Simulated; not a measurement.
Two members of one family (Series BMe2X), computed with an electronic-structure code in the gas phase. The two geometries come from different levels. Binding counts from free atoms in the multiplicity of their measured ground term, without zero-point energy. A dash marks a value that wasn't run or was left out as unsound. The structures are stationary points that may keep the symmetry of their start. Remarks come from the PBE and PBE0 runs and from stability tests at other levels; not every state was tested. HOMO above LUMO (over both spins in singlets and doublets, within one spin in higher multiplets; at PBE or PBE0), or a gap under 0.15 eV within one spin, warns that the state may not be the lowest or that an electron is smeared out.

First: BMe2(CH2SiH3) (singlet, charge 0, PBE0-D4/def2-SVP geometry).

```
atom    x (Å)    y (Å)    z (Å)
  B1   0.2363  -0.2214   0.5813
  C2   1.8086  -0.2982   0.5799
  H3   2.2144  -1.3114   0.4366
  H4   2.1255   0.0212   1.5927
  H5   2.2944   0.3952  -0.1229
  C6  -0.6046  -1.5002   0.9493
  H7  -1.6706  -1.3204   1.1556
  H8  -0.1601  -2.0572   1.7908
  H9  -0.5481  -2.1914   0.0853
 C10  -0.4741   1.1123   0.1735
Si11  -0.8984   1.0389  -1.6666
 H12  -1.4355   1.2678   0.6908
 H13   0.1616   2.0058   0.2990
 H14   0.3370   0.8480  -2.4893
 H15  -1.8278  -0.0970  -1.9525
 H16  -1.5587   2.3080  -2.1033
```

| level | HOMO (eV) | LUMO (eV) | gap (eV) | vertical IE (eV) | vertical triplet (eV) | binding per atom (eV) |
| --- | --- | --- | --- | --- | --- | --- |
| PBE-D4/def2-SVP | -7.01 | -1.29 | 5.72 | – | – | 3.89 |
| PBE-D4/def2-TZVP | -7.10 | -1.41 | 5.69 | 9.92 | 5.38 | 3.87 |
| r2SCAN-D4/def2-TZVP | -7.37 | -1.03 | 6.33 | – | 5.51 | 3.85 |
| PBE0-D4/def2-SVP | -8.37 | -0.35 | 8.03 | – | – | 3.87 |
| PBE0-D4/def2-TZVP | -8.40 | -0.43 | 7.97 | 10.28 | 5.75 | 3.84 |

Remarks: gap within one spin near zero at PBE or PBE0 (+1 doublet), gap within one spin near zero at PBE or PBE0 (triplet).

Second: BMe2(OEt) (singlet, charge 0, r2SCAN-D4/def2-SVP geometry).

```xyz
17

B    -0.1001    0.9356    0.2216
C    -0.4701    2.4041   -0.2093
H    -0.5561    3.0587    0.6756
H    -1.4039    2.4658   -0.7892
H     0.3465    2.8389   -0.8141
C     1.1630    0.6217    1.1270
H     1.7875   -0.1956    0.7270
H     0.8403    0.2923    2.1330
H     1.8071    1.5032    1.2701
O    -0.9382   -0.0487   -0.2119
C    -0.7484   -1.4316    0.0548
C    -0.0825   -2.1193   -1.1213
H    -0.1583   -1.5766    0.9774
H    -1.7481   -1.8630    0.2324
H    -0.0004   -3.2034   -0.9427
H    -0.6682   -1.9619   -2.0397
H     0.9300   -1.7205   -1.2904
```

Question: What does the change do? Estimate second minus first.

Answer: 
```json
{"level": "PBE-D4/def2-SVP", "Δ HOMO (eV)": "0.60", "Δ LUMO (eV)": "1.10", "Δ gap (eV)": "0.50", "Δ vertical IE (eV)": "–", "Δ vertical triplet (eV)": "–", "Δ binding per atom (eV)": "0.37"}
{"level": "PBE-D4/def2-TZVP", "Δ HOMO (eV)": "0.54", "Δ LUMO (eV)": "1.06", "Δ gap (eV)": "0.52", "Δ vertical IE (eV)": "-0.35", "Δ vertical triplet (eV)": "0.55", "Δ binding per atom (eV)": "0.35"}
{"level": "r2SCAN-D4/def2-TZVP", "Δ HOMO (eV)": "0.52", "Δ LUMO (eV)": "1.08", "Δ gap (eV)": "0.56", "Δ vertical IE (eV)": "–", "Δ vertical triplet (eV)": "0.57", "Δ binding per atom (eV)": "0.31"}
{"level": "PBE0-D4/def2-SVP", "Δ HOMO (eV)": "0.45", "Δ LUMO (eV)": "1.17", "Δ gap (eV)": "0.73", "Δ vertical IE (eV)": "–", "Δ vertical triplet (eV)": "–", "Δ binding per atom (eV)": "0.34"}
{"level": "PBE0-D4/def2-TZVP", "Δ HOMO (eV)": "0.39", "Δ LUMO (eV)": "1.11", "Δ gap (eV)": "0.72", "Δ vertical IE (eV)": "-0.28", "Δ vertical triplet (eV)": "0.59", "Δ binding per atom (eV)": "0.32"}
```

Wall-clock times: PBE-D4/def2-SVP single point (2 runs, 16 to 17 atoms), 1.3 to 1.7 s each on 2 to 4 threads; PBE0-D4/def2-SVP single point (2 runs, 16 to 17 atoms), 1.6 to 1.8 s each on 2 to 4 threads; PBE-D4/def2-TZVP single point (6 runs, 16 to 17 atoms), 2.2 to 13 s each on 2 to 4 threads; r2SCAN-D4/def2-TZVP single point (4 runs, 16 to 17 atoms), 5 to 13 s each on 2 to 4 threads; PBE0-D4/def2-TZVP single point (6 runs, 16 to 17 atoms), 3.3 to 26 s each on 2 to 4 threads; r2SCAN-D4/def2-SVP relaxation (17 atoms), 13 s on 4 threads; PBE0-D4/def2-SVP relaxation (16 atoms), 64 s on 2 threads. They ran on AMD EPYC 7R13 or Arm Neoverse V2. Launch command of the longest: `dft run in.yaml --threads 2 --pin off --events-out ev --progress --plain --max-ram 32768MiB --backend cpu`. Each time covers all that its run computed. The hosts were shared with other jobs. The program was a development build.
